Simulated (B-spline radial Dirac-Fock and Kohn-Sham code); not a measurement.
**Se²⁺: photoemission with 80.2 eV photons**

System: Se²⁺, configuration [Ar] 3d10 4s2 4p2.

These are calculated numbers from an atomic code on a B-spline grid; the model is independent-particle photoionisation in a Dirac-Hartree-Slater potential with a Latter tail, all multipoles, thresholds from Dirac-Fock ΔSCF. The asymmetry parameter β is from the dipole term alone. Kinetic energies are from the vacuum level. Open shells are spread statistically over j, without multiplet splitting.

The last column is dσ/dΩ = σ/(4π) · [1 − (β/2) P₂(cos θ)] at θ = 90° from the beam of unpolarised light.

| subshell | electrons | binding (eV) | kinetic (eV) | σ (kb) | β | dσ/dΩ (kb/sr) |
| --- | --- | --- | --- | --- | --- | --- |
| 4s | 2 | 42.28 | 37.92 | ? | ? | ? |
| 4p1/2 | 0.67 | 30.53 | 49.67 | 28.1 | -0.12 | 2.17 |
| 4p3/2 | 1.33 | 30.03 | 50.17 | 60.9 | -0.10 | 4.72 |

Question: What are σ and β for 4s?

Answer: σ = 186 kb, the largest of all subshells and 68 % of the total, and β = 1.99, which gives dσ/dΩ = 22.2 kb/sr.

At such low photon energies correlation between channels can change these cross sections by tens of per cent.

Run: 6.5 s of CPU time on 1 thread of Neoverse-N1 (shared host), peak memory 0.39 GiB.
